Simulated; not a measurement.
```yaml
crystal:
  periodic: [false, false, false]
  atoms:
    - {symbol: Si, position_ang: [-1.677720, 0.600624, -3.012463]}
    - {symbol: Si, position_ang: [-1.689668, 0.590777, 1.610465]}
    - {symbol: Si, position_ang: [0.703331, -1.569524, -2.822281]}
    - {symbol: Si, position_ang: [0.656631, -1.737021, 1.553295]}
    - {symbol: Si, position_ang: [0.544862, 0.551446, -0.641653]}
    - {symbol: Si, position_ang: [0.476909, 0.574946, 3.887219]}
    - {symbol: C, position_ang: [-0.650340, -0.384812, -3.921369]}
    - {symbol: C, position_ang: [-0.294630, -0.421241, 0.633307]}
    - {symbol: C, position_ang: [-0.457782, 1.754457, -1.746232]}
    - {symbol: C, position_ang: [-0.661712, 1.655031, 2.800543]}
    - {symbol: C, position_ang: [1.723555, -0.679301, -1.760429]}
    - {symbol: C, position_ang: [1.788874, -0.613945, 2.896083]}
    - {symbol: H, position_ang: [-2.571540, -0.267880, -2.053132]}
    - {symbol: H, position_ang: [-2.409995, 1.364588, -3.602729]}
    - {symbol: H, position_ang: [-2.569262, -0.420743, 2.403773]}
    - {symbol: H, position_ang: [-2.489197, 1.416220, 0.886963]}
    - {symbol: H, position_ang: [-0.167751, -2.755980, -2.049744]}
    - {symbol: H, position_ang: [1.635665, -2.407057, -3.771205]}
    - {symbol: H, position_ang: [-0.359559, -2.447427, 2.526877]}
    - {symbol: H, position_ang: [1.490780, -2.626718, 1.031771]}
    - {symbol: H, position_ang: [1.489325, 1.566834, 0.144714]}
    - {symbol: H, position_ang: [-0.154572, -0.280893, 4.953276]}
    - {symbol: H, position_ang: [1.533701, 1.525491, 4.615962]}
    - {symbol: H, position_ang: [-1.056053, -1.327446, -4.555299]}
    - {symbol: H, position_ang: [0.141841, -0.084933, -4.650824]}
    - {symbol: H, position_ang: [-0.985493, -1.163931, -0.136908]}
    - {symbol: H, position_ang: [-1.134670, 2.366608, -0.997518]}
    - {symbol: H, position_ang: [0.051172, 2.200527, -2.299435]}
    - {symbol: H, position_ang: [-1.259248, 2.206394, 3.447750]}
    - {symbol: H, position_ang: [-0.137532, 2.355210, 2.290957]}
    - {symbol: H, position_ang: [2.203863, -1.067455, -1.130302]}
    - {symbol: H, position_ang: [2.367888, 0.142586, -2.394090]}
    - {symbol: H, position_ang: [2.108269, -1.327636, 3.457402]}
    - {symbol: H, position_ang: [2.391951, -0.010067, 2.140095]}
basis:
  gaussian: {orbitals: aug-cc-pVDZ, fitting: {mean_field: def2-universal-jkfit}}
hamiltonian: {xc: {name: LC-wPBE}}
scf: {omitted_lower_state_checks: [starts]}
```

```sh
$ dft run in.yaml --threads 2 --pin off --events-out ev --progress --plain --max-ram 32768MiB --backend cuda --devices 0, --max-vram 18GiB
```

Output, abridged:

```
Functional definition: LC-wPBE
1614 factors; integrals over basis functions are off by at most 3.6e-1 eV
1614 factors; integrals over basis functions are off by at most 6.3e-4 eV
mean field evaluation 1: about -53802.5078 eV, gradient 8.7e1 eV
mean field evaluation 2: about -53810.2748 eV, gradient 6.5e1 eV
mean field evaluation 4: about -53821.1779 eV, gradient 2.8e0 eV
mean field evaluation 8: about -53821.2239 eV, gradient 1.9e-1 eV
mean field evaluation 16: about -53821.2241 eV, gradient 5.3e-5 eV
mean field -53821.22406975 eV, -1977.8935032275 hartree, gradient 2.2e-5 eV, S^2 0.000000; 0 other end points of the search recorded, 0 dependent functions left out
reference -53821.22406993 eV, -1977.8935032340 hartree; 71, 71 occupied and 427, 427 virtual orbitals, 1614 factors
Total energy: -53821.22406993 eV, -1977.8935032340 hartree
Checks for a lower state left out: starts
```

Hardware: 2 threads of AMD EPYC 7R13 on a shared host and a share (18 GiB) of an NVIDIA H100 80GB HBM3. Wall time 7.5 s, peak host memory 0.97 GiB.

LC-ωPBE has ω = 0.4 bohr⁻¹.
